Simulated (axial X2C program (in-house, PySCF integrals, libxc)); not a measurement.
**Which molecule has these constants?**

All values come from calculations with an in-house all-electron X2C program for linear molecules (integrals from PySCF), spin-free (one-electron X2C) or two-component (2c: spin–orbit coupling with atomic mean-field Coulomb and Gaunt terms, which also bring small scalar terms), in Dyall basis sets with cores contracted in-house; open shells are unrestricted.

A two-component PBE0 calculation in a Dyall 3-zeta basis gave Re = 2.262 Å, ωe = 333.7 cm⁻¹, De = 2.48 eV, dipole magnitude 0.18 D, Ω = 3/2.

Problem. Which molecule is it?
A. SeCl
B. SeBr
C. AtSe
D. SeI

Solution. B. The others have AtSe 2.547 Å and 236.0 cm⁻¹ (Ω = 3/2); SeCl 2.126 Å and 452.9 cm⁻¹ (Ω = 3/2); SeI 2.441 Å and 279.1 cm⁻¹ (Ω = 3/2).

Each entry is the lowest single determinant of a limited PBE0 search at one distance. De goes to single-determinant-based atoms at the same level (for ions the charge split of lowest energy) and is withheld (n/a) where an atom does not fit its ground term or J level. Main or longest-lived isotopes. Some light 2c atoms are not at their ground J level, so De misses part of their lowering (0.04 eV or less). The functionals have no current term, which raises determinants with orbital currents.

Timing: 4 timed runs behind this (inputs of 2 atoms) took 5 to 13 s of wall time each, on one thread of various Arm Neoverse processors. The hosts were shared with other jobs, which can slow a run.
